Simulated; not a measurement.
Reactions of `[CH3][AlH][GeH3]`.

Calculated with an electronic-structure code (gas phase, PBE0-D4/def2-TZVP geometries, no zero-point term in ΔE). CCSD(T)/CBS adds triple-zeta CCSD(T) − MP2 to the extrapolated MP2 energy (def2 sets, frozen cores). This one scheme is used for every species, atoms too. DFT in def2-TZVPP. No spin–orbit coupling; open shells (•) take unrestricted orbitals. Spin–orbit coupling would lower the free atoms: a little for F. Elements past krypton have def2 core potentials. For Ge, I, Te outer-core shells are correlated without core-valence functions, so the limit isn't a true one: a few kJ/mol of doubt a bond, and 10 to 20 or more in all where bonds break to atoms. Scalar relativity is left out up to krypton. Each species was taken in one conformer, which may not be the lowest.

```
                                                                 reaction  ωB97X-V (kJ/mol)  PBE-D4 (kJ/mol)
                  `[CH3][AlH][GeH3]` + `[OH]`• → `[CH3][Al][GeH3]`• + H₂O              -148             -183
         `[CH3][AlH][GeH3]` + `N=CBO` → `OB/C=[N]/[GeH3]` + `[CH3][AlH2]`                44               56
                         `[CH3][AlH][GeH3]` + HI → `[CH3][AlH][I]` + GeH₄              -136             -125
                 `[CH3][AlH][GeH3]` + `[CH3]`• → `[CH3][Al][GeH3]`• + CH₄              -106             -127
                       `[CH3][AlH][GeH3]` + F• → `[CH3][Al][GeH3]`• + H–F              -212             -255
                        `[CH3][AlH][GeH3]` + H• → `[CH3][Al][GeH3]`• + H₂               -86             -104
`[CH3][AlH][GeH3]` + `N[SiH](F)F` → `F[SiH](F)[NH][GeH3]` + `[CH3][AlH2]`                18               36
     `[CH3][AlH][GeH3]` + `O[SiH2]S` → `O[SiH2][S][GeH3]` + `[CH3][AlH2]`               -18               -8
                     `[CH3][AlH][GeH3]` + H₂Te → `[CH3][AlH][TeH]` + GeH₄               -99              -94
   `[CH3][AlH][GeH3]` + `CO[SiH2]S` → `CO[SiH2][S][GeH3]` + `[CH3][AlH2]`               -25              -14
```

(1) Give the CCSD(T)/CBS values in the same order. (Estimate.)

Largest T1 diagnostic: 0.014, for `N=CBO`.

Answers

(1) Computed: -164, 47, -138, -106, -230, -95, 22, -15, -102, -22 kJ/mol.

Wall-clock times of runs on species here (2 to 13 atoms): PBE-D4/def2-TZVPP single point (22 runs), 0.1 to 3.9 s each on 2 to 4 threads, plus one NVIDIA H100 GPU for one of the runs; PBE0-D4/def2-TZVP vibrational analysis (18 runs), 0.15 s to 2 min each on 2 to 4 threads, plus one NVIDIA H100 GPU for one of the runs. They ran on various AMD EPYC, Arm Neoverse and Intel Xeon processors (where recorded). Some hosts and some GPUs were shared, so the times are rough. The program was a development build.
